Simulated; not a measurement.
`C[NH][AlH][SiH3]` → `[CH3][Al]([NH2])[SiH3]`  (isomerisation)

Computed with an electronic-structure code on PBE0-D4/def2-TZVP structures; ΔE is electronic, products minus reactants. CBS: MP2 limit from def2 TZ/QZ plus the TZ coupled-cluster correction, frozen cores. Functionals use def2-TZVPP. One conformer a species, not always the lowest.

`C[NH][AlH][SiH3]`:

```xyz
12

C     1.129    1.524   -0.313
N    -0.074    1.096   -0.994
Al   -1.102   -0.313   -0.691
Si   -0.506   -1.846    1.127
H     1.995    1.562   -0.985
H     1.018    2.515    0.142
H     1.372    0.824    0.489
H    -0.323    1.725   -1.743
H    -2.361   -0.478   -1.643
H     0.734   -1.445    1.852
H    -0.286   -3.231    0.617
H    -1.597   -1.933    2.141
```

`[CH3][Al]([NH2])[SiH3]`:

Z-matrix (Å, degrees):
```
C
Al 1 1.952
H 1 1.095 2 111.1
H 1 1.093 2 112.4 3 120.8
H 1 1.095 2 111.1 3 -118.4
N 2 1.771 1 119.6 3 -120.3
Si 2 2.456 1 124.3 3 59.7
H 6 1.007 2 124.5 1 179.9
H 6 1.008 2 125.4 1 -0.3
H 7 1.493 2 111.9 1 60.5
H 7 1.493 2 112.6 1 -179.2
H 7 1.493 2 112.0 1 -58.7
```

**Question.** Is it downhill or uphill in electronic energy at CCSD(T)/CBS, and by how much? (Estimate.)

**Answer.** Computed: Downhill: ΔE = -87.5 kJ/mol.

**Question.** What do these levels give: LDA (SPW92), r2SCAN0-D4, B2PLYP, PBE-QIDH, PBE, PBE0, MP2/def2-SVP, CCSD(T)/def2-SVP, HF/def2-TZVPP, SCS-MP2/def2-TZVPP, CCSD(T)/def2-TZVPP, SCS-MP2/def2-QZVPP? (An estimate is asked.)

**Answer.** The calculation gave: LDA (SPW92) -80.0, r2SCAN0-D4 -88.7, B2PLYP -85.5, PBE-QIDH -86.3, PBE -84.1, PBE0 -85.0, MP2/def2-SVP -70.9, CCSD(T)/def2-SVP -64.1, HF/def2-TZVPP -77.4, SCS-MP2/def2-TZVPP -83.1, CCSD(T)/def2-TZVPP -84.2, SCS-MP2/def2-QZVPP -85.2 kJ/mol.

Largest T1 diagnostic among the species: 0.013.

In def2-TZVPP, CCSD(T) changes the Hartree–Fock value by −6.8 kJ/mol (the triples alone add −0.3 kJ/mol) and MP2 changes it by −11.7 kJ/mol. At CCSD(T), def2-SVP lies +23.3 kJ/mol from the extrapolated value and def2-TZVPP +3.3 kJ/mol.

Wall times of runs on species here (12 atoms): CCSD(T)/def2-SVP single point (2 runs), 2.6 to 2.8 s each; PBE0-D4/def2-TZVPP single point (2 runs), 2.7 to 3.6 s each; r2SCAN0-D4/def2-TZVPP single point (2 runs), 5 to 6 s each; PBE0-D4/def2-TZVP relaxation (2 runs), 18 to 68 s each; CCSD(T)/def2-TZVPP single point (2 runs), 64 to 93 s each; PBE0-D4/def2-TZVP vibrational analysis (2 runs), 2.1 to 2.3 min each. They ran on 4 threads of Arm Neoverse V1 or Intel Xeon Platinum 8375C. The hosts were shared, so the times are rough. The program was a development build.
